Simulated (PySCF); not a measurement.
FH₃OSiZn, SMILES [F][Zn][O][SiH3]. Atoms are numbered in the order given.

```xyz
7

Zn    -0.0711    -0.8393     0.0000
F      0.2871    -2.5259     0.0000
O     -0.5285     0.8468     0.0000
Si     0.1825     2.3344     0.0000
H      1.0487     2.5358    -1.2074
H     -0.8760     3.3862     0.0000
H      1.0487     2.5358     1.2074
```
Charge 0, spin multiplicity 1.

Coordinates come from a r2SCAN-D4/def2-SVP optimisation. The structure was generated by enumeration; whether it is a known compound was not checked. Other conformers were not sampled.

Level of theory: PBE/def2-TZVP in PySCF.

ESP charges are fitted to the potential on shells at 1.4 to 2.0 van der Waals radii. Atomic charges (e):

```csv
atom,IAO,ESP fit,meta-Löwdin
Zn1,?,0.92,1.34
F2,-0.76,-0.48,-0.69
O3,-1.08,-0.54,-1.00
Si4,?,0.26,0.68
H5,?,-0.07,-0.12
H6,?,-0.02,-0.10
H7,?,-0.07,-0.12
```

Complete the blanks. (Estimate from the structure and the level; the computed values follow.)


- Zn1, IAO: 1.47
- Si4, IAO: 0.81
- H5, IAO: -0.15
- H6, IAO: -0.14
- H7, IAO: -0.15
